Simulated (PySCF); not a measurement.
PySCF job for Al(F)2(OH)(HOMe) (CH₅AlF₂O₂), SMILES CO.[OH][Al]([F])[F] (of its parts, which are bonded in the computed structure), neutral, multiplicity 1, TPSSh-D3(BJ)/def2-SVP. 

```python
import numpy as np
from pyscf import gto, scf, dft
import os
os.environ['JAX_PLATFORMS'] = 'cpu'
from ase import Atoms, units
from ase.calculators.calculator import Calculator, all_changes
from sella import Sella

mol = gto.M(
    atom='''
    Al    0.18038181    0.58286575   -0.20363265
    F     1.76499052    0.35038235    0.22804870
    F    -0.75340328    1.29090592    0.96657409
    O    -0.18033678    0.76657943   -1.80553635
    H    -0.23524017    1.29116311   -2.58641593
    C    -0.59720739   -2.00681321    1.06274100
    O    -0.46296824   -1.18428593   -0.08117288
    H    -1.60414355   -2.42601988    1.12025935
    H    -0.42397153   -1.36119138    1.92139478
    H     0.14455354   -2.80800396    1.05964051
    H    -0.60076222   -1.66226603   -0.90203172
    ''',
    basis='def2-SVP',
    charge=0,
    spin=0,
    max_memory=1600,
    verbose=3,
)
mf = dft.RKS(mol, xc='tpssh').density_fit(auxbasis='def2-universal-jkfit')
mf.disp = 'd3bj'
mf.grids.level = 4
mf.conv_tol = 1e-9
mf.max_cycle = 100
mf.kernel()
grad = mf.nuc_grad_method()
grad.grid_response = mol.nao <= 150
scan = grad.as_scanner()
scan.verbose = scan.base.verbose = 0
class SCF(Calculator):
    implemented_properties = ['energy', 'forces']
    def calculate(self, atoms=None, properties=None, system_changes=all_changes):
        super().calculate(atoms, properties, system_changes)
        e, g = scan(mol.set_geom_(self.atoms.positions, unit='Angstrom', inplace=False))
        assert scan.converged
        self.results = {'energy': float(e) * units.Hartree, 'forces': -np.asarray(g) * units.Hartree / units.Bohr}
atoms = Atoms(mol.elements, mol.atom_coords(unit='Angstrom'), calculator=SCF())
conv = Sella(atoms, order=0, internal=True, allow_fragments=True).run(fmax=0.002, steps=150)
mol_eq = mol.set_geom_(atoms.positions, unit='Angstrom', inplace=False)
print(mol_eq.tostring(format='xyz'))
mf.reset(mol_eq)
mf.verbose = 3
mf.kernel()
```

Log of the run:

```
converged SCF energy = -633.53194595311
     Step          Energy         fmax         cmax       rtrust          rho
Sella   0   -17239.282340       0.9326       0.0000       0.1000       1.0000
Sella   1   -17239.337930       0.9326       0.0000       0.1000       1.2037
Sella   2   -17239.360083       1.0352       0.0000       0.1000       1.2858
Sella   3   -17239.371354       0.4369       0.0000       0.1000       1.5321
Sella   4   -17239.391499       0.3421       0.0000       0.1000       1.4154
Sella   5   -17239.410269       0.4270       0.0000       0.1000       1.2627
Sella   6   -17239.422734       0.2902       0.0000       0.1150       1.0199
Sella   7   -17239.428788       0.1426       0.0000       0.1150       1.2753
Sella   8   -17239.436458       0.1555       0.0000       0.1150       1.5692
Sella   9   -17239.445705       0.1355       0.0000       0.1150       1.0910
Sella  10   -17239.454852       0.1192       0.0000       0.1150       1.1002
Sella  11   -17239.464403       0.1639       0.0000       0.1322       1.0003
Sella  12   -17239.471723       0.1367       0.0000       0.1322       0.8742
Sella  13   -17239.475830       0.1543       0.0000       0.1322       1.3241
Sella  14   -17239.483700       0.1781       0.0000       0.1322       1.3539
Sella  15   -17239.490071       0.1845       0.0000       0.1322       1.3355
Sella  16   -17239.495376       0.1798       0.0000       0.1322       1.2826
Sella  17   -17239.498295       0.1924       0.0000       0.1322       0.9606
Sella  18   -17239.499945       0.1848       0.0000       0.1322       0.8290
Sella  19   -17239.500746       0.1147       0.0000       0.1322       1.5264
Sella  20   -17239.501527       0.0655       0.0000       0.1322       1.1617
Sella  21   -17239.501793       0.0519       0.0000       0.1322       1.3570
Sella  22   -17239.502064       0.0642       0.0000       0.1322       1.2436
Sella  23   -17239.502174       0.0586       0.0000       0.1322       1.3787
Sella  24   -17239.502233       0.0330       0.0000       0.1322       1.3142
Sella  25   -17239.502256       0.0190       0.0000       0.1322       1.3127
Sella  26   -17239.502264       0.0105       0.0000       0.1322       1.2476
Sella  27   -17239.502266       0.0047       0.0000       0.1322       1.3179
Sella  28   -17239.502266       0.0023       0.0000       0.1322       1.2672
11
XYZ from PySCF
Al          0.21747332        0.57924994       -0.18647286
F           1.81577551        1.03353537        0.00518927
F          -0.79832854        1.02374272        1.07440948
O          -0.43377944        0.42007945       -1.77649767
H          -0.28248663        1.01700620       -2.51570302
C          -0.64285173       -1.97717315        1.06557073
O           0.07577475       -1.34169867       -0.01409756
H          -1.69728756       -1.66950666        1.06220372
H          -0.16738569       -1.64087606        1.99280102
H          -0.54521688       -3.06622953        0.96389865
H          -0.30979441       -1.54481344       -0.89143286
converged SCF energy = -633.540028097565
```

The calculation finished and met its thresholds.

Cost: around 16 core-minutes (rough).
